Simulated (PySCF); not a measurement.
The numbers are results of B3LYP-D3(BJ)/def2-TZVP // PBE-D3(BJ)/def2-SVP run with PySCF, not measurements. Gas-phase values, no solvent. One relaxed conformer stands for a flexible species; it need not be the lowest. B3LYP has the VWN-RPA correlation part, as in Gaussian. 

Reference species: [Cd(NH2)(CH3)] (neutral, multiplicity 1).

```
Quantity                                                       Result
------------------------------------------------------------  -------
charge on the central atom (Mulliken)                          0.69 e
mean distance from the central atom to its bonded neighbours  2.070 Å
coordination number                                                 2
```

Changed species: [Cd(NH2)(N(CH3)2)] (Y = N(CH3)2; the reference has Y = CH3).

Q: Predict the effect on the charge on the central atom (Mulliken), mean distance from the central atom to its bonded neighbours and coordination number.

A: the charge on the central atom (Mulliken) is nearly the same; the mean distance from the central atom to its bonded neighbours drops by 0.053 Å, to 2.017 Å; the coordination number hardly moves.
